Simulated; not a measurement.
Results of a calculation; reference values are marked as such.
Fr IV, 84 electrons, occupied as [Hg] 6p3 7p1 (not the ground configuration). Code: a radial shooting solver on a logarithmic mesh with Libxc functionals. Model: scalar-relativistic Kohn-Sham, exchange-only B88, spin-polarised, spherical densities, point nucleus; open shells are filled with parallel spins first (spin-orbit coupling, left out, can overturn this in heavy ions).

Local quantities along the radius. ELF = 1/(1 + alpha^2) is the electron localisation function; alpha = (tau - tau_W)/tau_unif compares the Pauli kinetic energy density with that of the uniform gas (summed over spins). tau is taken from the large components.

| r (bohr) | ELF | alpha |
|---|---|---|
| 0.0005761 | 1.000 | 0.01844 |
| 0.0007934 | 1.000 | 0.01997 |
| 0.001093 | 1.000 | 0.02227 |
| 0.001505 | 0.999 | 0.02579 |
| 0.002056 | 0.999 | 0.03125 |
| 0.002831 | 0.998 | 0.04060 |
| 0.003898 | 0.997 | 0.05745 |
| 0.005369 | 0.992 | 0.09075 |
| 0.007393 | 0.974 | 0.1644 |
| 0.01018 | 0.894 | 0.3449 |
| 0.01391 | 0.632 | 0.7628 |
| 0.01915 | 0.354 | 1.352 |
| 0.02638 | 0.417 | 1.182 |
| 0.03633 | 0.682 | 0.6831 |
| 0.05003 | 0.719 | 0.6254 |
| 0.06889 | 0.433 | 1.144 |
| 0.09412 | 0.417 | 1.183 |
| 0.1296 | 0.700 | 0.6551 |
| 0.1785 | 0.495 | 1.011 |
| 0.2458 | 0.363 | 1.325 |
| 0.3385 | 0.712 | 0.6355 |
| 0.4662 | 0.510 | 0.9798 |
| 0.642 | 0.368 | 1.310 |
| 0.877 | 0.665 | 0.7097 |
| 1.208 | 0.461 | 1.082 |
| 1.663 | 0.496 | 1.007 |
| 2.291 | 0.620 | 0.7828 |
| 3.154 | 0.061 | 3.924 |
| 4.344 | 0.289 | 1.567 |
| 5.935 | 0.301 | 1.524 |
| 8.173 | 0.018 | 7.434 |

On this mesh the ELF has minima near r = 0.022, 0.081, 0.21, 0.55, 1.4, 3.2 bohr, which separate the shells, and maxima near 0.043 (0.74), 0.13 (0.70), 0.34 (0.71), 0.88 (0.67), 2.0 (0.64), 5.1 (0.41).

The run behind this needed 0.44 s (wall time) on one thread of Arm Neoverse N1. The host was shared, so the time is rough.
